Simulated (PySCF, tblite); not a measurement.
One entry of a table of gas-phase calculations, keyed by method. Lists by class give the value and the number of equivalent atoms.

```json
{
 "formula": "C6H7F2O",
 "smiles": "[H]/[C]=C(CF)/C(=C\\F)CO",
 "charge": 0,
 "multiplicity": 2,
 "geometry_level": "GFN2-xTB",
 "electronic_structure_code": "PySCF",
 "results": {
  "GFN2-xTB geometry": {
   "point_group": "C1",
   "rotational_constants_GHz": [2.396, 1.078, 0.759]
  },
  "GFN2-xTB harmonic vibrations, gas phase": {
   "strongest_ir_bands_cm-1_km_per_mol_modes": [
    [391.7, 123.5, 1],
    [1070.6, 60.6, 1],
    [1100.2, 128.1, 1],
    [1117.4, 137.3, 1],
    [1328.8, 77.7, 1],
    [1695.9, 57.4, 1]
   ],
   "zpe_kcal_per_mol": 71.1
  },
  "UKS B3LYP, pcH-1 on C F H O, non-relativistic, mean-field spin-orbit, GIAO": {
   "g_iso": 2.00233,
   "g_tensor": [2.00174, 2.00211, 2.00313],
   "s2": 0.762,
   "a_iso_by_class_MHz": [
    ["13C", 317.9, 1],
    ["13C", 62.0, 1],
    ["1H", 40.4, 1],
    ["13C", 37.0, 1],
    ["19F", 31.4, 1]
   ]
  }
 }
}
```

The rotational constants make it an asymmetric top with κ = (2B − A − C)/(A − C) = -0.61, nearer the prolate limit (−1). The zero-point energy, half the sum of the 42 harmonic wavenumbers, equals 24880 cm⁻¹ or 298 kJ/mol. With B = h/(8π²I), that is 505.379 GHz u Å² over I, the principal moments of inertia are 210.9, 468.6 and 666.1 u Å² (most abundant isotopes). At 9.50 GHz, hν = g·μB·B₀ (B₀ the magnetic field) puts the centre of the isotropic spectrum, to first order, at 339.0 mT. g_iso is shifted by about +10 ppm from the free-electron value 2.002319; the principal values span 0.0014.

 In GFN2-xTB open shells enter through the occupations alone, without spin polarisation, so single modes can be far off. Hyperfine couplings depend on the geometry, which wasn't re-optimised at a DFT level. Couplings of like nuclei are plain means over topologically equivalent atoms, as if these changed places fast (by rotation of a methyl-like group, say); in this geometry the members of some sets differ.

Conformer computed: `[H]/[C:1]=[C:2]([CH2:3][F:4])/[C:5](=[CH:6]\[F:7])[CH2:8][OH:9]`: C1–C2–C3–F4 3°, C1–C2–C5–C6 173°, C2–C5–C8–O9 154°, H–O9–C8–C5 -63°.

One conformer stands for the species.

Wall time of the runs with 16 atoms in the input: PySCF, 75 s. They ran on one thread of Arm Neoverse V2. The hosts were shared, so the times are rough.
